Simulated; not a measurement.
Values are calculated unless marked as measured or tabulated.
The potassium ion K2.75+, configuration [Ne] 3s2 3p(up 2.25, down 2) (fractional occupations, a model configuration).

Level of theory: non-relativistic Kohn-Sham, LDA (Slater exchange, Perdew-Wang correlation), spin-polarised, spherical densities, point nucleus (a radial shooting solver on a logarithmic mesh with Libxc functionals).

Energy parts (eV):
part                      energy
total                 -16207.550
kinetic                16181.673
electron-nucleus      -37937.161
Hartree                 6380.246
exchange-correlation    -832.308

Orbitals (lengths in bohr, moments of r in powers of bohr; <r^-3> diverges for s and p1/2; r(max) is where P^2 peaks):
orbital  occ.  eigenvalue (eV)   r(max)  <r^-3>
1s up       1        -3533.117  0.05365       -
1s down     1        -3533.040  0.05365       -
2s up       1        -386.8612   0.3209       -
2s down     1        -386.7812   0.3209       -
2p up       3        -317.5093   0.2630   152.3
2p down     3        -317.4105   0.2631   152.3
3s up       1         -67.9057    1.059       -
3s down     1         -67.5879    1.059       -
3p up    2.25         -50.9800    1.110   17.27
3p down     2         -50.6783    1.110   17.23

The highest occupied level is 3p down at -50.678 eV. The spin density at the nucleus is -0.01568 e/bohr^3 (1s -0.04585, 2s -0.00378, 3s 0.03395), a Fermi contact field of -0.822 T. The electron density at the nucleus is 4520 e/bohr^3. Virial ratio -V/T = 2.00160. Summed over all electrons, <r^2> = 13.19 bohr^2, which gives a Langevin (diamagnetic) susceptibility term of -10.4 x 10^-6 cm^3/mol. Spin moment in Bohr magnetons: 0.25. The density falls to 0.001 e/bohr^3 at r = 2.94 bohr.

The run behind this took 0.1 s of wall time on one thread (processor not recorded).
